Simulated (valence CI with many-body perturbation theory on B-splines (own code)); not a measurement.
Ac⁷⁶⁺: electric-dipole lines

Calculated by configuration interaction combined with many-body perturbation theory (CI+MBPT): three valence electrons over a frozen Dirac-Fock core [Ne], a basis of 11 s, 11 p, 10 d, 8 f, 5 g, 2 h functions for each j, with the one-electron correlation potential Σ1, the two-electron term Σ2, the three-electron term Σ3, Breit, model QED; selected CI, second order for the rest, scaled by the run's own slope (own B-spline code, finite nucleus).

No measured spectrum was set against this ion. As an estimate, large intervals hold to a few tenths of a per cent, small ones and those within an open d or f shell to about a per cent.

Lines 201 to 250 of 579 in falling wavelength, among levels below 5212.6 eV, chosen from the strongest by gf and those to the six lowest levels. Wavelengths and rates use the calculated energies. Electric multipoles are in the length gauge, E1 and E2 with the static RPA response of the core. Weak lines are less certain than strong ones. Lines between different terms over intervals too small for the method are left out, as are lines whose strength nearly cancels.

Levels are named by their leading jj configuration (3d3/2^4 stands for four electrons in 3d with j = 3/2), which in mixed levels can hold well under half, so a name can repeat and another be missing. Letters in brackets count levels of one name in rising energy.

```csv
λ vac (Å),Upper,Lower,A (s⁻¹),S (a.u.) with core polarisation,S without
24.15,(3p3/2 3d5/2^2) J=3/2 [b],(3p3/2^2 3d5/2) J=1/2,3.17e+11,8.80e-03,8.90e-03
24.11,(3s 3p1/2 3d5/2) J=5/2 [b],(3s 3p1/2 3p3/2) J=3/2 [a],6.22e+09,2.58e-04,2.61e-04
23.90,(3s 3p1/2 3d5/2) J=3/2,(3s 3p1/2 3p3/2) J=3/2 [a],7.92e+10,2.14e-03,2.16e-03
18.67,(3s^2 3p3/2) J=3/2,(3s 3p1/2^2) J=1/2,4.01e+09,5.15e-05,5.21e-05
16.97,(3p1/2^2 3d3/2) J=3/2,(3s^2 3p3/2) J=3/2,4.00e+08,3.85e-06,3.90e-06
11.63,(3p3/2^2 3d5/2) J=7/2,(3s 3p3/2 3d5/2) J=5/2 [b],3.03e+12,1.88e-02,1.91e-02
11.51,(3p3/2 3d3/2 3d5/2) J=7/2 [a],(3s 3d3/2 3d5/2) J=7/2 [b],1.14e+12,6.83e-03,6.91e-03
11.46,(3p3/2 3d5/2^2) J=5/2 [a],(3s 3d5/2^2) J=3/2,3.33e+12,1.49e-02,1.50e-02
11.46,(3s 3p1/2 3p3/2) J=3/2 [a],(3s^2 3p1/2) J=1/2,8.13e+10,2.42e-04,2.45e-04
11.42,(3p3/2^2 3d5/2) J=1/2,(3s 3p3/2 3d5/2) J=3/2 [b],5.32e+12,7.83e-03,7.92e-03
11.42,(3p3/2 3d3/2 3d5/2) J=3/2 [a],(3s 3d3/2 3d5/2) J=3/2 [b],2.30e+12,6.75e-03,6.83e-03
11.42,(3p3/2 3d3/2 3d5/2) J=5/2 [b],(3s 3d3/2 3d5/2) J=3/2 [b],1.18e+12,5.22e-03,5.28e-03
11.41,(3p3/2^2 3d3/2) J=1/2,(3s 3p3/2 3d3/2) J=1/2 [c],6.46e+12,9.48e-03,9.59e-03
11.39,(3s 3p3/2 3d5/2) J=5/2 [a],(3s^2 3d5/2) J=5/2,1.92e+12,8.40e-03,8.50e-03
11.38,(3p3/2 3d5/2^2) J=5/2 [a],(3s 3d5/2^2) J=7/2,2.92e+12,1.27e-02,1.29e-02
11.38,(3p1/2 3p3/2 3d5/2) J=7/2 [a],(3s 3p1/2 3d5/2) J=5/2 [b],6.17e+11,3.59e-03,3.64e-03
11.36,(3p3/2 3d5/2^2) J=7/2 [a],(3s 3d5/2^2) J=7/2,1.92e+12,1.11e-02,1.12e-02
11.34,(3p3/2^2 3d5/2) J=7/2,(3s 3p3/2 3d5/2) J=7/2 [b],2.47e+12,1.43e-02,1.44e-02
11.34,(3p3/2^2 3d5/2) J=9/2,(3s 3p3/2 3d5/2) J=7/2 [b],1.08e+13,7.80e-02,7.89e-02
11.34,(3p3/2 3d3/2 3d5/2) J=5/2 [a],(3s 3d3/2 3d5/2) J=5/2 [b],1.06e+12,4.56e-03,4.62e-03
11.32,(3p3/2 3d3/2 3d5/2) J=5/2 [b],(3s 3d3/2 3d5/2) J=5/2 [b],4.04e+12,1.74e-02,1.76e-02
11.32,(3p3/2 3d5/2^2) J=9/2,(3s 3d5/2^2) J=7/2,3.58e+12,2.56e-02,2.59e-02
11.32,(3s 3p3/2^2) J=5/2,(3s^2 3p3/2) J=3/2,3.63e+12,1.56e-02,1.58e-02
11.30,(3p3/2^2 3d3/2) J=7/2,(3s 3p3/2 3d3/2) J=5/2 [b],1.66e+13,9.46e-02,9.57e-02
11.30,(3p3/2 3d3/2 3d5/2) J=9/2 [a],(3s 3d3/2 3d5/2) J=7/2 [a],6.38e+12,4.54e-02,4.60e-02
11.29,(3p3/2^2 3d3/2) J=3/2 [a],(3s 3p3/2 3d3/2) J=3/2 [b],3.77e+12,1.07e-02,1.08e-02
11.28,(3p1/2 3p3/2^2) J=3/2,(3s 3p1/2 3p3/2) J=1/2,5.95e+12,1.69e-02,1.71e-02
11.28,(3p1/2 3p3/2 3d5/2) J=3/2 [a],(3s 3p1/2 3d5/2) J=3/2,4.33e+12,1.23e-02,1.24e-02
11.28,(3p3/2 3d5/2^2) J=5/2 [a],(3s 3d5/2^2) J=5/2,3.97e+12,1.69e-02,1.71e-02
11.27,(3p3/2 3d3/2 3d5/2) J=11/2,(3s 3d3/2 3d5/2) J=9/2,1.43e+13,1.21e-01,1.23e-01
11.27,(3p3/2^2 3d5/2) J=1/2,(3s 3p3/2 3d5/2) J=1/2,2.30e+12,3.24e-03,3.28e-03
11.26,(3p3/2 3d3/2 3d5/2) J=7/2 [b],(3s 3d3/2 3d5/2) J=5/2 [b],6.50e+12,3.66e-02,3.70e-02
11.25,(3p3/2 3d3/2 3d5/2) J=7/2 [b],(3s 3d3/2 3d5/2) J=7/2 [b],5.19e+12,2.92e-02,2.96e-02
11.25,(3p3/2 3d5/2^2) J=7/2 [a],(3s 3d5/2^2) J=5/2,7.33e+12,4.12e-02,4.18e-02
11.25,(3p1/2 3p3/2 3d5/2) J=7/2 [a],(3s 3p1/2 3d5/2) J=7/2,7.15e+11,4.02e-03,4.07e-03
11.23,(3p3/2 3d5/2^2) J=11/2,(3s 3d5/2^2) J=9/2,9.48e+12,7.96e-02,8.06e-02
11.23,(3s 3p3/2 3d5/2) J=3/2 [a],(3s^2 3d5/2) J=5/2,1.27e+12,3.56e-03,3.61e-03
11.23,(3p1/2 3p3/2^2) J=5/2,(3s 3p1/2 3p3/2) J=3/2 [b],3.23e+12,1.35e-02,1.37e-02
11.22,(3p3/2 3d3/2 3d5/2) J=7/2 [a],(3s 3d3/2 3d5/2) J=7/2 [a],5.68e+11,3.17e-03,3.21e-03
11.21,(3p3/2 3d3/2^2) J=5/2,(3s 3d3/2^2) J=5/2,2.92e+12,1.22e-02,1.23e-02
11.20,(3p3/2 3d3/2^2) J=7/2,(3s 3d3/2^2) J=5/2,1.71e+13,9.49e-02,9.60e-02
11.20,(3p3/2 3d5/2^2) J=3/2 [a],(3s 3d5/2^2) J=1/2,5.49e+12,1.52e-02,1.54e-02
11.19,(3p1/2 3p3/2 3d5/2) J=5/2 [a],(3s 3p1/2 3d5/2) J=5/2 [b],3.50e+12,1.45e-02,1.47e-02
11.19,(3p3/2 3d5/2^2) J=1/2,(3s 3d5/2^2) J=3/2,1.03e+13,1.42e-02,1.44e-02
11.19,(3p3/2^2 3d5/2) J=5/2 [a],(3s 3p3/2 3d5/2) J=3/2 [b],8.30e+12,3.44e-02,3.49e-02
11.19,(3p3/2^2 3d3/2) J=5/2,(3s 3p3/2 3d3/2) J=3/2 [b],1.07e+13,4.43e-02,4.49e-02
11.18,(3p3/2 3d3/2 3d5/2) J=7/2 [a],(3s 3d3/2 3d5/2) J=5/2 [a],5.69e+12,3.14e-02,3.18e-02
11.18,(3p1/2 3p3/2 3d5/2) J=9/2,(3s 3p1/2 3d5/2) J=7/2,3.93e+12,2.70e-02,2.74e-02
11.17,(3p3/2 3d3/2 3d5/2) J=5/2 [c],(3s 3d3/2 3d5/2) J=3/2 [b],3.36e+12,1.39e-02,1.41e-02
11.17,(3p1/2 3p3/2 3d3/2) J=5/2 [a],(3s 3p1/2 3d3/2) J=5/2,1.84e+12,7.58e-03,7.68e-03
```

Time and hardware: the run behind this needed 70 s of wall time on one thread of Intel Xeon Platinum 8488C (Sapphire Rapids). The host was shared, so the time is rough.
